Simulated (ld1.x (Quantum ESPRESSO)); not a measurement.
# Pseudopotential generation for Ac: TM, PBE, scalar-relativistic.

- Element: Ac (Z = 89)
- Generator: ld1.x (Quantum ESPRESSO) 7.5
- Type: norm-conserving Troullier–Martins (Kleinman–Bylander form)
- Functional: PBE
- Relativity: scalar-relativistic
- Frozen core: [Xe] 4f14 5d10 6s2
- Valence charge: 9
- Reference configuration: 6p6 6d1 7s2 7p0
- Partial waves: 7s (bound): rc 3.25 bohr; 6p (bound): rc 2.00 bohr; 6d (bound): rc 3.05 bohr; 5f channel at 0.05 Ry: rc 3.60 bohr
- Local potential: all-electron potential smoothed inside 1.50 bohr (lloc = -2)
- Core correction: none

All-electron outer shells of the reference configuration (PBE, scalar-relativistic, ld1.x):

```tsv
shell	level (eV)	outermost node (bohr)	outermost maximum (bohr)
5d	-80.13	0.45	0.86
6s	-40.59	0.84	1.45
6p	-20.12	0.95	1.75
7s	-3.94	1.90	3.76
6d	-2.25	1.17	2.65
7p	-1.18	2.40	5.20
```

Question: Estimate the cutoffs (Ry, on a coarse ladder) from which the occupation-weighted sum of valence levels, in a spherical-Bessel basis at the reference potential, stays within 10 and 1 mRy of its value at 400 Ry.

Answer: 35 Ry and 50 Ry.

Question: Does the potential have ghost states?

Answer: Ghost states, extra bound levels that the all-electron valence spectrum of the same l lacks: s at -100.8 eV, s at -0.28 eV. A true bound ghost makes a file unfit for plane-wave use. The logarithmic derivative shows an extra or strongly shifted pseudo pole above the reference energy (s near -0.01 Ry).

Question: Which valence shell sets the plane-wave cutoff?

Answer: 6p: its level needs 40 Ry to come within 1 mRy, against 8 Ry for 7s.

Its largest configuration-test error is +75 meV (6p6 6d0 7s0 7p0). 3 of 7 tests not solved or not reliable. Not counted: 6p6 6d1 7s1 7p0 (solver errors, printed error -2.3 eV); 6p6 6d1 7s1 7p1 (solver errors, printed error -8.2 eV); 6p6 6d0 7s2 7p0 (solver errors, printed error -10.9 eV).

The run behind this took 5.2 s of wall time on one thread (processor not recorded).
